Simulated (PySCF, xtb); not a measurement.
In(Cl)2(OH)(OH2) (Cl₂H₃InO₂), SMILES O.[OH][In]([Cl])[Cl] (of its parts, which are bonded in the computed structure), neutral, multiplicity 1. One conformer was computed; it need not be the lowest.

Harmonic wavenumbers (cm⁻¹) from GFN2-xTB (xtb) at its own minimum, in rising order: 36, 76, 79, 102, 127, 149, 207, 237, 279, 323, 388, 413, 505, 700, 1452, 3476, 3524, 3666.

Question: What does B3LYP-D3(BJ)/def2-SVP (PySCF 2.14.0) give at its own minimum? (The exact figures need the calculation; the answer reports its results.)

Answer: 75, 88, 91, 116, 197, 234, 300, 343, 382, 398, 561, 577, 774, 883, 1592, 3456, 3816, 3842. Paired by order, the mean absolute difference is 113 cm⁻¹ and the zero-point energies are 22.5 and 25.3 kcal/mol.
